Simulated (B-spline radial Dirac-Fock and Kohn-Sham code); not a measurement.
The computed values come from a radial atomic solver: Dirac-Fock ΔSCF + Breit + QED. Free neutral atoms.

Problem. Order these X-ray lines by photon energy, lowest first.
A. Pt Lγ1
B. Ac Lγ5
C. Nb Kβ2'
D. Nb Kα1
E. U Lβ6
F. Md Lγ2

Solution. A (12938.7 eV), E (15717.8 eV), D (16613.8 eV), B (17805.9 eV), C (18951.3 eV), F (26571.0 eV).
